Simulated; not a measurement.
Results of a calculation; reference values are marked as such.
All-electron atom: Rf V in [Hg] 5f14 6p5.75 7p0.25 (fractional occupations, a model configuration). Code: a radial shooting solver on a logarithmic mesh with Libxc functionals. Model: scalar-relativistic Kohn-Sham, PBE, spin-unpolarised, spherical densities, finite nucleus; Fermi nuclear charge, rms radius 5.95 fm (estimated from 0.836 A^(1/3) + 0.57 fm).

Unscreened Slater integrals over Kohn-Sham orbitals (cm^-1). Empty in this configuration: 6d.

F0(7p,7p): 61100
F2(7p,7p): 33979
F0(7p,5f): 78733
F2(7p,5f): 15034
G2(7p,5f): 4084.5
G4(7p,5f): 3702.6
F0(7p,6p): 75344
F2(7p,6p): 22091
G0(7p,6p): 4107.3
G2(7p,6p): 5885.8
F0(7p,6s): 77353
G1(7p,6s): 7792.9
F0(7p,6d): 71157
F2(7p,6d): 29518
G1(7p,6d): 15388
G3(7p,6d): 12633
F0(5f,5f): 214770
F2(5f,5f): 107450
F4(5f,5f): 70606
F6(5f,5f): 52033
F0(5f,6p): 160650
F2(5f,6p): 67763
G2(5f,6p): 39461
G4(5f,6p): 29932
F0(5f,6s): 188180
G3(5f,6s): 55038
F0(5f,6d): 121020
F2(5f,6d): 37903
F4(5f,6d): 19498
G1(5f,6d): 17186
G3(5f,6d): 14006
G5(5f,6d): 10880
F0(6p,6p): 139260
F2(6p,6p): 76580
F0(6p,6s): 152820
G1(6p,6s): 92368
F0(6p,6d): 112470
F2(6p,6d): 55215
G1(6p,6d): 61279
G3(6p,6d): 38677
F0(6s,6s): 173800
F0(6s,6d): 118030
G2(6s,6d): 28958
F0(6d,6d): 98290
F2(6d,6d): 53286
F4(6d,6d): 35867

Derived for the open shells (J is the average intra-shell exchange parameter used in DFT+U). 6p: J = F2/5 = 15320 cm^-1. 7p: J = F2/5 = 6796 cm^-1.

The run behind this took 0.2 s on one thread (processor not recorded).
